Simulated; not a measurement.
The geometry has C3v symmetry (within 0.05 Å) and had no frequency check at the DFT level, so a distortion to lower symmetry isn't ruled out.

Species: adamantane-like cage (HSi)3(trifluoromethylSi)O6 (charge 0, multiplicity 1).

All values below come from B3LYP-D3(BJ)/def2-SVP run with an electronic-structure code. No frequencies were computed at this level.

Input:
```yaml
crystal:
  periodic: [false, false, false]
  atoms:
    - { symbol: Si, position_ang: [0.522938, 0.522925, 0.522452] }
    - { symbol: Si, position_ang: [0.556349, -1.414736, -1.422207] }
    - { symbol: Si, position_ang: [-1.422884, 0.556327, -1.414024] }
    - { symbol: Si, position_ang: [-1.414102, -1.42232, 0.557643] }
    - { symbol: O, position_ang: [1.424754, -0.425745, -0.434146] }
    - { symbol: O, position_ang: [-0.433991, 1.424738, -0.425895] }
    - { symbol: O, position_ang: [-0.425134, -0.433462, 1.425147] }
    - { symbol: O, position_ang: [-2.266039, -0.428931, -0.420446] }
    - { symbol: O, position_ang: [-0.421319, -2.266093, -0.427889] }
    - { symbol: O, position_ang: [-0.429385, -0.421946, -2.265676] }
    - { symbol: H, position_ang: [1.405604, -2.22212, -2.234367] }
    - { symbol: H, position_ang: [-2.235305, 1.405498, -2.221247] }
    - { symbol: H, position_ang: [-2.221069, -2.234146, 1.407522] }
    - { symbol: C, position_ang: [1.615527, 1.615583, 1.614105] }
    - { symbol: F, position_ang: [2.366861, 2.470175, 0.904704] }
    - { symbol: F, position_ang: [2.470521, 0.907011, 2.36571] }
    - { symbol: F, position_ang: [0.906774, 2.367441, 2.468814] }
basis:
  gaussian: { orbitals: def2-svp }
hamiltonian:
  xc: b3lyp
  dispersion: d3bj
relax:
  max_steps: 150
```

Output:

```
Functional definition: B3LYP
2243 factors; integrals over basis functions are off by at most 3.3e-4 eV
mean field evaluation 1: about -52996.1489 eV, gradient 1.2e2 eV
mean field evaluation 2: about -52968.4284 eV, gradient 1.7e2 eV
mean field evaluation 4: about -53017.9795 eV, gradient 2.8e0 eV
mean field evaluation 8: about -53018.0264 eV, gradient 4.8e-2 eV
mean field evaluation 16: about -53018.0264 eV, gradient 3.8e-5 eV
mean field -53018.02640423 eV, -1948.3765334464 hartree, gradient 3.8e-5 eV, S^2 0.000000; 0 other end points of the search recorded, 0 dependent functions left out
reference -53018.02670928 eV, -1948.3765446569 hartree; 70, 70 occupied and 157, 157 virtual orbitals, 2243 factors
relax step   1: F+E_penalty+E_count = -53019.35434645 eV  Δ(F+E_penalty+E_count) = +0.000e0 eV  max|allowed force component| = 1.475e0 eV/Å  Δτ_max = 0.0000 Å  (27 SCF iters, accepted)
these checks for a lower state are left out or cut short: starts, cluster_reference, orbital_swaps, neighbouring_geometries, increment
2243 factors; integrals over basis functions are off by at most 3.3e-4 eV
mean field -53018.40754735 eV, -1948.3905401979 hartree, gradient 1.7e-5 eV, S^2 0.000000; 0 other end points of the search recorded, 0 dependent functions left out
reference -53018.40785485 eV, -1948.3905514981 hartree; 70, 70 occupied and 157, 157 virtual orbitals, 2243 factors
relax step   2: F+E_penalty+E_count = -53019.71912484 eV  Δ(F+E_penalty+E_count) = -3.648e-1 eV  max|allowed force component| = 7.729e-1 eV/Å  Δτ_max = 0.0537 Å  (29 SCF iters, accepted)
these checks for a lower state are left out or cut short: starts, cluster_reference, orbital_swaps, neighbouring_geometries, increment
2243 factors; integrals over basis functions are off by at most 3.3e-4 eV
mean field -53018.53827551 eV, -1948.3953443689 hartree, gradient 1.5e-5 eV, S^2 0.000000; 0 other end points of the search recorded, 0 dependent functions left out
reference -53018.53858480 eV, -1948.3953557350 hartree; 70, 70 occupied and 157, 157 virtual orbitals, 2243 factors
relax step   3: F+E_penalty+E_count = -53019.83136872 eV  Δ(F+E_penalty+E_count) = -1.122e-1 eV  max|allowed force component| = 2.187e-1 eV/Å  Δτ_max = 0.0405 Å  (30 SCF iters, accepted)
these checks for a lower state are left out or cut short: starts, cluster_reference, orbital_swaps, neighbouring_geometries, increment
2243 factors; integrals over basis functions are off by at most 3.3e-4 eV
mean field evaluation 32: about -53018.5049 eV, gradient 1.7e-2 eV
mean field -53018.53938884 eV, -1948.3953852832 hartree, gradient 1.4e-5 eV, S^2 0.000000; 0 other end points of the search recorded, 0 dependent functions left out
reference -53018.53969814 eV, -1948.3953966498 hartree; 70, 70 occupied and 157, 157 virtual orbitals, 2243 factors
relax step   4: F+E_penalty+E_count = -53019.83364866 eV  Δ(F+E_penalty+E_count) = -2.280e-3 eV  max|allowed force component| = 9.308e-2 eV/Å  Δτ_max = 0.0260 Å  (29 SCF iters, accepted)
these checks for a lower state are left out or cut short: starts, cluster_reference, orbital_swaps, neighbouring_geometries, increment
2243 factors; integrals over basis functions are off by at most 3.3e-4 eV
mean field -53018.53972283 eV, -1948.3953975571 hartree, gradient 1.4e-5 eV, S^2 0.000000; 0 other end points of the search recorded, 0 dependent functions left out
reference -53018.54003214 eV, -1948.3954089239 hartree; 70, 70 occupied and 157, 157 virtual orbitals, 2243 factors
relax step   5: F+E_penalty+E_count = -53019.83403349 eV  Δ(F+E_penalty+E_count) = -3.848e-4 eV  max|allowed force component| = 7.070e-3 eV/Å  Δτ_max = 0.0084 Å  (31 SCF iters, accepted)
2243 factors; integrals over basis functions are off by at most 3.3e-4 eV
mean field -53018.53972283 eV, -1948.3953975571 hartree, gradient 1.4e-5 eV, S^2 0.000000; 1 other end points of the search recorded, 0 dependent functions left out
reference -53018.54003214 eV, -1948.3954089239 hartree; 70, 70 occupied and 157, 157 virtual orbitals, 2243 factors
Total energy: -53019.83434280 eV, -1948.4429739634 hartree
Atom 0 at     0.561301     0.561398     0.560893 Å, force     0.002784     0.003220     0.002906 eV/Å
Atom 1 at     0.580683    -1.439030    -1.455378 Å, force    -0.007065    -0.003155    -0.003222 eV/Å
Atom 2 at    -1.456138     0.580562    -1.438379 Å, force    -0.003070    -0.007017    -0.002999 eV/Å
Atom 3 at    -1.438447    -1.455549     0.581910 Å, force    -0.003591    -0.002672    -0.007070 eV/Å
Atom 4 at     1.457621    -0.424089    -0.440274 Å, force    -0.001269    -0.000383    -0.000631 eV/Å
Atom 5 at    -0.440237     1.457614    -0.424328 Å, force    -0.000580    -0.001384    -0.000288 eV/Å
Atom 6 at    -0.423675    -0.439560     1.458023 Å, force     0.000016    -0.000908    -0.001332 eV/Å
Atom 7 at    -2.314562    -0.437409    -0.420570 Å, force    -0.000480     0.003296     0.003729 eV/Å
Atom 8 at    -0.421448    -2.314541    -0.436383 Å, force     0.003947    -0.000621     0.003536 eV/Å
Atom 9 at    -0.437868    -0.422086    -2.314139 Å, force     0.003429     0.003799    -0.000580 eV/Å
Atom 10 at     1.426205    -2.275989    -2.306169 Å, force     0.001227     0.002038     0.001872 eV/Å
Atom 11 at    -2.307208     1.425999    -2.275133 Å, force     0.001813     0.001244     0.001963 eV/Å
Atom 12 at    -2.274933    -2.306121     1.428115 Å, force     0.002086     0.001753     0.001251 eV/Å
Atom 13 at     1.662584     1.662641     1.661094 Å, force     0.003987     0.004150     0.004076 eV/Å
Atom 14 at     2.438294     2.469755     0.915456 Å, force    -0.000678    -0.002110    -0.000601 eV/Å
Atom 15 at     2.470184     0.917748     2.437006 Å, force    -0.001912    -0.000639    -0.000702 eV/Å
Atom 16 at     0.917744     2.438855     2.468454 Å, force    -0.000642    -0.000610    -0.001907 eV/Å
Dipole moment:    -0.270432    -0.270515    -0.270203 e Å
```

Cost: about 4 core-minutes (a rough figure).
